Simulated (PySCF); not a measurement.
**Electric field gradients and quadrupole coupling constants**

Species: In(NCMe)2H3, C₄H₉InN₂.
Geometry (PBE0-D3(BJ)/def2-SVP, Å), atoms numbered from 1 in this order:
```xyz
16
C4H9InN2 angstrom
In     0.0176    0.0048    0.0063
N      0.0032   -0.0013    2.6378
C     -0.0011   -0.0076    3.7916
C     -0.0076   -0.0145    5.2418
H     -1.0413   -0.0652    5.6131
H      0.4639    0.9016    5.6248
H      0.5483   -0.8855    5.6168
N      0.0262    0.0034   -2.6283
C      0.0068    0.0011   -3.7819
C     -0.0203   -0.0005   -5.2320
H     -1.0573    0.0769   -5.5885
H      0.4201   -0.9314   -5.6164
H      0.5541    0.8525   -5.6204
H      1.7592    0.0353    0.0171
H     -0.8801    1.4982    0.0011
H     -0.8321   -1.5163   -0.0008
```

Field gradients from the PBE0/pcSseg-1 (def2-TZVP on In) density (PySCF, non-relativistic but for the core potentials past Kr), principal values in atomic units, ordered |Vxx| ≤ |Vyy| ≤ |Vzz|:

```
atom     Vxx     Vyy      Vzz
  N2  0.3969  0.3971  -0.7940
  N8  0.3972  0.3976  -0.7948
```

Q: Find the asymmetry η = (Vxx − Vyy)/Vzz and the couplings χ = eQV/h (234.96 MHz × Q in barn × V in au), with Q(14N) = 0.02044 b.

A: 
| atom | environment | nucleus | η | χzz (MHz) | χxx (MHz) | χyy (MHz) |
| --- | --- | --- | --- | --- | --- | --- |
| N2 | nitrogen bonded to C and In | 14N | 0.00 | -3.813 | 1.906 | 1.907 |
| N8 | nitrogen bonded to C and In | 14N | 0.00 | -3.817 | 1.908 | 1.909 |

The gradient is axial or nearly so (η below 0.05) at N2 and N8. The tensor is traceless: Vxx + Vyy + Vzz = 0.

Q: What is Vzz at N2 in SI units (1 au = 9.71736 × 10²¹ V/m²)?

A: -0.7940 au = -7.715 × 10²¹ V/m².

Q: And the gradient at the other heavy atoms, for which no coupling is worked out here?

A: 
| atom | environment | Vzz (au) | η |
| --- | --- | --- | --- |
| C3 | carbon bonded to C and N | -0.398 | 0.00 |
| C4 | carbon bonded to C and 3 H | 0.199 | 0.00 |
| C9 | carbon bonded to C and N | -0.397 | 0.00 |
| C10 | carbon bonded to C and 3 H | 0.199 | 0.00 |

Q: What couplings would deuterons (Q(2H) = 0.00286 b) have in place of the hydrogens, at this geometry?

A: 
| atom | bonded to | bond length (Å) | Vzz (au) | η | χzz (kHz) |
| --- | --- | --- | --- | --- | --- |
| H5 | C4 | 1.100 | 0.2873 | 0.04 | 193 |
| H6 | C4 | 1.099 | 0.2878 | 0.04 | 193 |
| H7 | C4 | 1.099 | 0.2877 | 0.04 | 193 |
| H11 | C10 | 1.099 | 0.2876 | 0.04 | 193 |
| H12 | C10 | 1.099 | 0.2877 | 0.04 | 193 |
| H13 | C10 | 1.099 | 0.2877 | 0.04 | 193 |
| H14 | In1 | 1.742 | 0.0914 | 0.07 | 61 |
| H15 | In1 | 1.742 | 0.0912 | 0.07 | 61 |
| H16 | In1 | 1.742 | 0.0913 | 0.07 | 61 |

Geometry: PBE0-D3(BJ)/def2-SVP; no solvent, vibrations or thermal averaging. Atoms past krypton carry effective core potentials; spin–orbit coupling is left out. The small basis limits the accuracy of the gradients.

The run behind these numbers computed NMR shieldings as well. The run took 84 s of wall time (with the writing of density and orbital grids) on an AMD EPYC with one thread, shared host with 64 logical CPUs at a one-minute load of 64, and the process peaked at 1.0 GiB of memory.
